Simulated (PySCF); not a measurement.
Löwdin shares of the frontier orbitals

Compound: Cu(AsMe3)(CN), C4H9AsCuN (singlet state).
Geometry (PBE0-D3(BJ)/def2-SVP, Å), atoms numbered from 1 in this order:
```xyz
16
C4H9AsCuN angstrom
Cu     0.0110   -0.0163   -2.2919
As    -0.0052   -0.0102    0.0107
C     -1.7409   -0.1732    0.8614
C      1.0025   -1.4152    0.8898
C      0.7081    1.5800    0.8618
H     -1.6385   -0.1716    1.9561
H     -2.2150   -1.1100    0.5374
H     -2.3777    0.6658    0.5489
H      0.6023   -2.3933    0.5891
H      2.0527   -1.3576    0.5730
H      0.9422   -1.3107    1.9826
H      1.7537    1.7181    0.5533
H      0.1301    2.4555    0.5346
H      0.6555    1.4921    1.9565
C      0.0322   -0.0043   -4.1661
N      0.0526    0.0169   -5.3308
```

Computed, not measured: PySCF, TDDFT CAM-B3LYP/def2-SVPD, vertical, gas phase, core orbitals frozen in the response. The CAM-B3LYP/def2-SVPD calculation is non-relativistic and has no spin–orbit coupling, an omission that weighs most on arsenic.

Kohn–Sham orbitals with the atoms that hold most of them (Löwdin shares over 4%, at most four atoms):

| orbital | ε (eV) | atoms |
| --- | --- | --- |
| LUMO+2 | 0.39 | Cu1 23%, C5 11%, C3 11%, C4 11% |
| LUMO+1 | -0.03 | Cu1 42%, As2 20%, C5 7%, C3 6% |
| LUMO | -0.04 | Cu1 42%, As2 20%, C4 8%, C15 6% |
| HOMO | -8.79 | Cu1 66%, C15 18%, N16 10%, As2 5% |
| HOMO-1 | -8.99 | N16 42%, C15 30%, Cu1 27% |
| HOMO-2 | -8.99 | N16 42%, C15 30%, Cu1 27% |
| HOMO-3 | -9.61 | N16 30%, As2 22%, Cu1 18%, C15 13% |

Within 0.005 eV of a neighbour in this list lie HOMO-2/HOMO-1 and LUMO/LUMO+1.

(1) The HOMO–LUMO gap is 8.76 eV. Where does the response calculation put the lowest singlet, and from which orbitals?

Answers

(1) S1 is at 5.30 eV (f = 0.048), 3.46 eV below the gap, made of HOMO→LUMO/LUMO+1 (≥80%). S1/S2 lie within about 0.01 eV of each other. Without the coupling terms of the response equations the lowest excitation would equal the gap.

For S1 the Löwdin share of copper is 66% in HOMO and 42% in LUMO.

Next come S2 at 5.30 eV (f 0.048), HOMO→LUMO/LUMO+1 (≥80%); S3 at 5.52 eV (f 0.0000), HOMO-2/HOMO-1→LUMO/LUMO+1 (≥68%), HOMO-6→LUMO/LUMO+1 (≥8%); S4 at 5.56 eV (f 0.0006), HOMO-2/HOMO-1→LUMO/LUMO+1 (≥69%), HOMO-7→LUMO/LUMO+1 (≥9%); S5 at 5.56 eV (f 0.0006), HOMO-2/HOMO-1→LUMO/LUMO+1 (≥69%), HOMO-7→LUMO/LUMO+1 (≥10%).

Orbitals of the list HOMO-3 to LUMO+2 that lie within 0.01 eV of each other are written together with a slash and their weights summed (≥ marks a lower bound); for degenerate orbitals outside that list single weights are arbitrary.

Löwdin shares depend on the basis, the more so with diffuse functions.

The run took 2.0 min wall (grids of density and orbitals included) on one thread of an Arm Neoverse V2, no GPU (shared host), and the process peaked at 1.4 GiB of memory.
